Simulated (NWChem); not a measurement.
```json
[
 {"": "A", "SMILES": "C[SiH2]N=C=O", "formula": "C2H5NOSi", "geometry optimised at": "PBE-D3(BJ)/def2-SVP"},
 {"": "B", "SMILES": "OBS", "formula": "BH3SO", "geometry optimised at": "B3LYP/6-31G* (spherical d)"},
 {"": "C", "SMILES": "F[Si](Cl)(N=C=O)Cl", "formula": "CCl2FNOSi", "geometry optimised at": "PBE0/def2-SVP"},
 {"": "D", "SMILES": "C#CC[SeH]", "formula": "C3H4Se", "geometry optimised at": "PBE0/def2-SVP"}
]
```

Task: Rank by dipole moment, lowest first, as NWChem gives it at PBE/6-31G*. Flexible species stand in one conformer each, which need not be the lowest.

Result: C (0.27 D), D (1.48 D), B (2.36 D), A (2.63 D)
